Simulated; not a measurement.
Es V, 95 electrons, occupied as [Rn] 5f9. Calculated with a radial shooting solver on a logarithmic mesh with Libxc functionals: Dirac Kohn-Sham, PBE, spin-unpolarised, spherical densities, point nucleus; open shells fill j = l - 1/2 first.

Normalised radial functions P(r) = r R(r) (large component), r in bohr:

| r | 6s1/2 | 5f7/2 |
|---|---|---|
| 0.002527 | 0.1371 | 0.0000 |
| 0.002919 | 0.1430 | 0.0000 |
| 0.003371 | 0.1475 | 0.0000 |
| 0.003924 | 0.1502 | 0.0000 |
| 0.004532 | 0.1502 | 0.0000 |
| 0.005234 | 0.1470 | 0.0000 |
| 0.006044 | 0.1398 | 0.0000 |
| 0.007037 | 0.1271 | 0.0001 |
| 0.008126 | 0.1094 | 0.0001 |
| 0.009385 | 0.0856 | 0.0002 |
| 0.01084 | 0.0552 | 0.0003 |
| 0.01262 | 0.0163 | 0.0004 |
| 0.01457 | -0.0263 | 0.0008 |
| 0.01683 | -0.0727 | 0.0013 |
| 0.01944 | -0.1201 | 0.0021 |
| 0.02263 | -0.1664 | 0.0035 |
| 0.02613 | -0.2009 | 0.0058 |
| 0.03018 | -0.2198 | 0.0093 |
| 0.03485 | -0.2164 | 0.0148 |
| 0.04057 | -0.1822 | 0.0237 |
| 0.04686 | -0.1183 | 0.0365 |
| 0.05412 | -0.0264 | 0.0552 |
| 0.0625 | 0.0833 | 0.0816 |
| 0.07276 | 0.1985 | 0.1201 |
| 0.08403 | 0.2809 | 0.1685 |
| 0.09704 | 0.3099 | 0.2290 |
| 0.1121 | 0.2645 | 0.3004 |
| 0.1305 | 0.1310 | 0.3828 |
| 0.1507 | -0.0555 | 0.4588 |
| 0.174 | -0.2523 | 0.5201 |
| 0.201 | -0.3947 | 0.5510 |
| 0.234 | -0.4179 | 0.5322 |
| 0.2702 | -0.2870 | 0.4512 |
| 0.312 | -0.0288 | 0.3024 |
| 0.3604 | 0.2799 | 0.0909 |
| 0.4195 | 0.5383 | -0.1808 |
| 0.4845 | 0.6114 | -0.4535 |
| 0.5595 | 0.4652 | -0.7050 |
| 0.6462 | 0.1259 | -0.9010 |
| 0.7523 | -0.3357 | -1.0217 |
| 0.8688 | -0.7400 | -1.0474 |
| 1.003 | -1.0077 | -0.9964 |
| 1.159 | -1.0926 | -0.8887 |
| 1.349 | -1.0005 | -0.7389 |
| 1.558 | -0.8009 | -0.5848 |
| 1.799 | -0.5642 | -0.4360 |
| 2.078 | -0.3491 | -0.3048 |
| 2.419 | -0.1813 | -0.1933 |
| 2.794 | -0.0837 | -0.1155 |
| 3.226 | -0.0327 | -0.0627 |
| 3.726 | -0.0105 | -0.0302 |
| 4.338 | -0.0025 | -0.0120 |
| 5.01 | -0.0005 | -0.0042 |

6s1/2: eigenvalue -102.06 eV, 5 radial nodes at r = 0.0134, 0.0561, 0.145, 0.316, 0.675 bohr, <r> = 1.25 bohr, 90 % of the charge inside 1.77 bohr. 5f7/2: eigenvalue -48.723 eV, 1 radial node at r = 0.380 bohr, <r> = 1.07 bohr, 90 % of the charge inside 1.67 bohr.

Cost: the calculation behind this took 0.17 s of wall time on one thread (processor not recorded).
